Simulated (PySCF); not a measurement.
H4F2GaN (SMILES N.[F][GaH][F]), singlet, at a GFN2-xTB geometry (such geometries of metal compounds can be far from the true shape), with bond 6-5 at 2.4 times its length; CASSCF(2,3)/6-31G (PySCF).

PySCF was given this input:
```python
from pyscf import gto, scf, mcscf
import numpy

mol = gto.M(
    atom='''
Ga    0.08781740   -0.27134753    0.34393349
H     0.84220170   -1.34366563    1.06206363
F     0.32623103    1.38399714    0.86604622
F    -1.52402718   -0.64938773   -0.22841044
N     0.71106185    0.26808500   -1.64981840
H     1.11741951   -1.44339237   -3.34282028
H     1.48756085    0.92707319   -1.64210400
H    -0.12974680    0.78531652   -1.91665494
''',
    basis='6-31g',
    verbose=4,
)

mf = scf.RHF(mol)
mf.kernel()
mc = mcscf.CASSCF(mf, 3, 2)
mc.fix_spin_(ss=0.0)
mc = mc.newton()
mc.kernel()
occ = numpy.linalg.eigvalsh(mc.fcisolver.make_rdm1(mc.ci, mc.ncas, mc.nelecas))[::-1]
ss = mc.fcisolver.spin_square(mc.ci, mc.ncas, mc.nelecas)[0]
print('natural occupations', occ.round(4), ' <S^2>', round(ss, 4))
```

The log (banner, timings and long lists left out):

```
PySCF version 2.14.0

[INPUT] verbose = 4
[INPUT] num. atoms = 8
[INPUT] num. electrons = 60
[INPUT] charge = 0
[INPUT] spin (= nelec alpha-beta = 2S) = 0
[INPUT] symmetry False subgroup None
[INPUT] Mole.unit = angstrom
[INPUT] Symbol           X                Y                Z      unit          X                Y                Z       unit  Magmom
[INPUT]  1 Ga     0.087817400000  -0.271347530000   0.343933490000 AA    0.165950834971  -0.512772516277   0.649940101166 Bohr   0.0
[INPUT]  2 H      0.842201700000  -1.343665630000   1.062063630000 AA    1.591530554643  -2.539160043691   2.007009387561 Bohr   0.0
[INPUT]  3 F      0.326231030000   1.383997140000   0.866046220000 AA    0.616487300035   2.615375551781   1.636590167015 Bohr   0.0
[INPUT]  4 F     -1.524027180000  -0.649387730000  -0.228410440000 AA   -2.879993976593  -1.227164958353  -0.431633175591 Bohr   0.0
[INPUT]  5 N      0.711061850000   0.268085000000  -1.649818400000 AA    1.343712154127   0.506607228104  -3.117704931268 Bohr   0.0
[INPUT]  6 H      1.117419510000  -1.443392370000  -3.342820280000 AA    2.111616840146  -2.727616269587  -6.317014812842 Bohr   0.0
[INPUT]  7 H      1.487560850000   0.927073190000  -1.642104000000 AA    2.811082600125   1.751914426527  -3.103126828053 Bohr   0.0
[INPUT]  8 H     -0.129746800000   0.785316520000  -1.916654940000 AA   -0.245185917539   1.484033143897  -3.621952911895 Bohr   0.0

nuclear repulsion = 310.827905679195
number of shells = 34
number of NR pGTOs = 172
number of NR cGTOs = 62
basis = 6-31g
ecp = {}

******** <class 'pyscf.scf.hf.RHF'> ********
method = RHF
initial guess = minao
damping factor = 0
level_shift factor = 0
DIIS = <class 'pyscf.scf.diis.CDIIS'>
diis_start_cycle = 1
diis_space = 8
diis_damp = 0
SCF conv_tol = 1e-09
SCF conv_tol_grad = None
SCF max_cycles = 50
direct_scf = True
direct_scf_tol = 1e-13
Set gradient conv threshold to 3.16228e-05
Initial guess from minao.
init E= -2177.45001189054
  HOMO = -0.304775141148335  LUMO = -0.157950593366464  gap/eV = 3.99530
cycle= 1 E= -2178.2195685119  delta_E= -0.77  |g|= 0.77  |ddm|= 2.38
  HOMO = -0.366662741429946  LUMO = -0.182045131083866  gap/eV = 5.02370
cycle= 2 E= -2178.31552624787  delta_E= -0.096  |g|= 0.581  |ddm|= 1.05
  HOMO = -0.438877863591479  LUMO = -0.157881767250857  gap/eV = 7.64629
cycle= 3 E= -2178.37430896895  delta_E= -0.0588  |g|= 0.0754  |ddm|= 0.388
  HOMO = -0.425867759004306  LUMO = -0.129445422932418  gap/eV = 8.06606
cycle= 4 E= -2178.37701188761  delta_E= -0.0027  |g|= 0.0689  |ddm|= 0.134
  HOMO = -0.430359560348021  LUMO = -0.118942280523336  gap/eV = 8.47410
cycle= 5 E= -2178.37847389064  delta_E= -0.00146  |g|= 0.0112  |ddm|= 0.0701
  HOMO = -0.427409882105094  LUMO = -0.117081197931263  gap/eV = 8.44447
cycle= 6 E= -2178.37857378258  delta_E= -9.99e-05  |g|= 0.00535  |ddm|= 0.0248
  HOMO = -0.427272382423364  LUMO = -0.116433320410166  gap/eV = 8.45836
cycle= 7 E= -2178.3785866962  delta_E= -1.29e-05  |g|= 0.0015  |ddm|= 0.00773
  HOMO = -0.42749306307747  LUMO = -0.11602222523883  gap/eV = 8.47555
cycle= 8 E= -2178.37859035916  delta_E= -3.66e-06  |g|= 0.000759  |ddm|= 0.00418
  HOMO = -0.427590069900412  LUMO = -0.116073870824919  gap/eV = 8.47679
cycle= 9 E= -2178.37859179758  delta_E= -1.44e-06  |g|= 0.000346  |ddm|= 0.00321
  HOMO = -0.427666339139871  LUMO = -0.116099356375954  gap/eV = 8.47817
cycle= 10 E= -2178.37859200795  delta_E= -2.1e-07  |g|= 0.00015  |ddm|= 0.00123
  HOMO = -0.427706170098785  LUMO = -0.116125650763983  gap/eV = 8.47854
cycle= 11 E= -2178.37859203991  delta_E= -3.2e-08  |g|= 3.11e-05  |ddm|= 0.000594
  HOMO = -0.427709987684723  LUMO = -0.116121760073987  gap/eV = 8.47875
cycle= 12 E= -2178.37859204072  delta_E= -8.11e-10  |g|= 1.62e-05  |ddm|= 8.09e-05
  HOMO = -0.427709210656878  LUMO = -0.116121833508588  gap/eV = 8.47872
Extra cycle  E= -2178.3785920408  delta_E= -7.96e-11  |g|= 1.03e-05  |ddm|= 2.17e-05
converged SCF energy = -2178.3785920408

******** <class 'pyscf.mcscf.newton_casscf.CASSCF'> ********
CAS (1e+1e, 3o), ncore = 29, nvir = 30
max_cycle_macro = 50
max_cycle_micro = 10
conv_tol = 1e-07
conv_tol_grad = None
orbital rotation max_stepsize = 0.03
augmented hessian ah_max_cycle = 30
augmented hessian ah_conv_tol = 1e-12
augmented hessian ah_linear dependence = 1e-14
augmented hessian ah_level shift = 1e-08
augmented hessian ah_start_tol = 500
augmented hessian ah_start_cycle = 3
augmented hessian ah_grad_trust_region = 3
kf_trust_region = 3
kf_interval = 5
natorb = False
canonicalization = True
internal_rotation = False
******** <class 'pyscf.fci.addons.SpinPenaltyFCISolver'> ********
max. cycles = 50
conv_tol = 1e-08
davidson only = True
linear dependence = 1e-12
level shift = 0.001
max iter space = 12
nroots = 1
pspace_size = 400
spin = None

WARN: SO-CASSCF (Second order CASSCF) is an experimental feature. Its performance is bad for large systems.

CASCI E = -2178.46716553416  dE = -2178.4672  S^2 = 0.0000000
Set conv_tol_grad to 0.000316228
macro 1 (20 JK  15 micro), CASSCF E = -2178.49643844973  dE = -0.02927  |grad|=0.0549  S^2 = 0.0000000
macro 2 (25 JK  17 micro), CASSCF E = -2178.49731024123  dE = -0.0008718  |grad|=0.000925  S^2 = 0.0000000
macro 3 (28 JK  22 micro), CASSCF E = -2178.49733809406  dE = -2.785e-05  |grad|=0.00347  S^2 = 0.0000000
macro 4 (27 JK  21 micro), CASSCF E = -2178.49739286115  dE = -5.477e-05  |grad|=0.000675  S^2 = 0.0000000
macro 5 (18 JK  12 micro), CASSCF E = -2178.49740726014  dE = -1.44e-05  |grad|=0.000472  S^2 = 0.0000000
macro 6 (12 JK  8 micro), CASSCF E = -2178.4974073372  dE = -7.706e-08  |grad|=6.48e-05  S^2 = 0.0000000
newton CASSCF converged in 6 macro (23 KF 107 Hx) steps
CASSCF canonicalization
Density matrix diagonal elements [1.42095839 0.57748163 0.00155998]
CASSCF energy = -2178.49740733720
CASCI E = -2178.49740733720  E(CI) = -1.40802199828886  S^2 = 0.0000000
natural occupations [1.4276e+00 5.7230e-01 1.0000e-04]  <S^2> 0.0
```
